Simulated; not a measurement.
The numbers below are computed, except where a source is named.
Problem. Species: Lr101+. Configuration: [He]. Level of theory: Dirac Kohn-Sham, PBE, spin-unpolarised, spherical densities, finite nucleus; Fermi nuclear charge, rms radius 5.95 fm (estimated from 0.836 A^(1/3) + 0.57 fm) (a radial shooting solver on a logarithmic mesh with Libxc functionals). Some entries of the table are withheld. Estimate them.

orbital,occ.,eigenvalue (hartree),<1/r> (bohr^-1),<r> (bohr)
1s1/2,2,(1),(2),(3)
2s1/2,0,(4),(5),(6)
2p1/2,0,-1612.305,41.84,0.03546
2p3/2,0,-1330.896,27.38,0.04639

Solution. 
(1) 1s1/2 eigenvalue (hartree): -6253.720
(2) 1s1/2 <1/r> (bohr^-1): 153.2
(3) 1s1/2 <r> (bohr): 0.01137
(4) 2s1/2 eigenvalue (hartree): -1618.844
(5) 2s1/2 <1/r> (bohr^-1): 41.71
(6) 2s1/2 <r> (bohr): 0.04516

Run time: the calculation behind this took 0.03 s of wall time on one thread (processor not recorded).
